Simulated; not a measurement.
`FCCC(F)(F)F` + `[OH][GaH2]` → `FC(F)(F)C[O][GaH2]` + `CF`  (substitution at a C–C bond)

Isolated molecules relaxed with PBE0-D4/def2-TZVP; ΔE leaves out vibrations. CCSD(T)/CBS adds triple-zeta CCSD(T) − MP2 to the extrapolated MP2 energy (def2 sets, frozen cores). This one scheme is used for every species. Functionals use def2-TZVPP. HSE06 is defined as in plane-wave codes. For Ga outer-core shells are correlated without core-valence functions, which leaves a few kJ/mol of doubt a bond. Scalar relativity is left out up to krypton. One conformer a species, not always the lowest.

```csv
level,ΔE (kJ/mol)
B97M-V,55.8
ωB97X-V,54.5
revPBE,57.0
HSE06,58.4
CAM-B3LYP,54.7
LC-ωPBE,59.9
CCSD(T)/def2-SVP,46.7
HF/def2-QZVPP,47.8
```

Task: What does CCSD(T)/CBS give? (Estimate.)

Result: the program gave: +58.7 kJ/mol. The listed levels differ from it by -2.9, -4.2, -1.7, -0.3, -4.0, 1.2, -12.0, -10.9 kJ/mol.

Largest T1 diagnostic among the species: 0.015.

At CCSD(T), def2-SVP lies −12.0 kJ/mol from the extrapolated value and def2-TZVPP −2.1 kJ/mol. Leaving LDA and LC-ωPBE aside and taking each functional with its dispersion term where it has one, the values, not all of them listed here, spread over 13.0 kJ/mol, from BLYP-D4 to PBE-QIDH.

CCSD(T)/CBS has its own doubt, a few kJ/mol and more with outer-core shells, so smaller differences from it don't rank the levels.

Wall times of runs on species here (5 to 11 atoms): BLYP-D4/def2-TZVPP single point (4 runs), 0.55 to 2.7 s each; PBE0-D4/def2-TZVP vibrational analysis (4 runs), 7.5 s to 4.6 min each. They ran on 2 to 4 threads of Arm Neoverse V2 or Intel Xeon Platinum 8375C (where recorded). Some hosts were shared with other jobs. The program was a development build.
